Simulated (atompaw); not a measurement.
## Logarithmic derivatives: Mg, PAW (atompaw)

atompaw 4.2.0.5 input, output lines left out:

```
Mg 12
LDA-PW scalarrelativistic loggrid 1500 logderivrange -8 5 326
3 3 0 0 0 0
3 0 1
3 1 0
0 0 0
c
v
v
v
v
1
1.15 1.05 1.15 0.70
n
n
custom rrkj gramschmidtortho sinc
bessel
0.85
1.15
0.90
1.05
```

The phase is arctan(r·u′/u) with u = r·R(r), unwrapped; energies in Ry, scanned from -8 to 5 Ry. A pole is an energy at which the radial function vanishes at the test radius. The pseudo phase is shifted by a multiple of π to meet the all-electron one at the reference energy, and phase errors are pseudo minus all-electron; the curves can meet again beyond the range given. Levels narrower than the energy grid can be missing from the lists of poles.

Problem. For each channel, where are the poles, and over which energies does the pseudopotential scatter like the atom?

Solution.

```json
{"channel": "s", "radius (bohr)": "1.16", "reference energy (Ry)": "-0.85", "poles, all-electron": "-4.76", "poles, pseudo": "-4.76", "unbroken range about the reference energy with phases within 0.05 rad": "the whole range", "phase error 1 Ry above the reference energy (rad)": "+0.000"}
{"channel": "p", "radius (bohr)": "1.16", "reference energy (Ry)": "-0.53", "poles, all-electron": "-2.57", "poles, pseudo": "-2.57", "unbroken range about the reference energy with phases within 0.05 rad": "the whole range", "phase error 1 Ry above the reference energy (rad)": "+0.000"}
```

Phases in the s channel:

| E (Ry) | all-electron | pseudo |
| --- | --- | --- |
| -8.00 | 0.477 | 0.477 |
| -7.76 | 0.250 | 0.251 |
| -7.52 | -0.044 | -0.043 |
| -7.28 | -0.374 | -0.374 |
| -7.04 | -0.679 | -0.678 |
| -6.80 | -0.918 | -0.918 |
| -6.56 | -1.093 | -1.093 |
| -6.32 | -1.221 | -1.221 |
| -6.08 | -1.315 | -1.315 |
| -5.84 | -1.387 | -1.387 |
| -5.60 | -1.443 | -1.443 |
| -5.36 | -1.488 | -1.488 |
| -5.12 | -1.526 | -1.526 |
| -4.88 | -1.557 | -1.557 |
| -4.64 | -1.584 | -1.584 |
| -4.40 | -1.608 | -1.608 |
| -4.16 | -1.629 | -1.629 |
| -3.92 | -1.647 | -1.647 |
| -3.68 | -1.664 | -1.664 |
| -3.44 | -1.680 | -1.680 |
| -3.20 | -1.694 | -1.694 |
| -2.96 | -1.708 | -1.708 |
| -2.72 | -1.721 | -1.721 |
| -2.48 | -1.733 | -1.733 |
| -2.24 | -1.745 | -1.745 |
| -2.00 | -1.756 | -1.756 |
| -1.76 | -1.768 | -1.768 |
| -1.52 | -1.779 | -1.779 |
| -1.28 | -1.790 | -1.790 |
| -1.04 | -1.800 | -1.800 |
| -0.80 | -1.811 | -1.811 |
| -0.56 | -1.822 | -1.822 |
| -0.32 | -1.833 | -1.833 |
| -0.08 | -1.844 | -1.844 |
| 0.16 | -1.855 | -1.855 |
| 0.40 | -1.867 | -1.867 |
| 0.64 | -1.879 | -1.879 |
| 0.88 | -1.891 | -1.891 |
| 1.12 | -1.904 | -1.904 |
| 1.36 | -1.917 | -1.917 |
| 1.60 | -1.931 | -1.931 |
| 1.84 | -1.946 | -1.946 |
| 2.08 | -1.962 | -1.961 |
| 2.32 | -1.978 | -1.978 |
| 2.56 | -1.996 | -1.995 |
| 2.80 | -2.014 | -2.014 |
| 3.04 | -2.034 | -2.033 |
| 3.28 | -2.056 | -2.055 |
| 3.52 | -2.079 | -2.078 |
| 3.76 | -2.104 | -2.102 |
| 4.00 | -2.131 | -2.129 |
| 4.24 | -2.161 | -2.159 |
| 4.48 | -2.194 | -2.191 |
| 4.72 | -2.229 | -2.226 |
| 4.96 | -2.269 | -2.264 |

Timing: the atompaw run behind this took 0.83 s on one thread (processor not recorded).
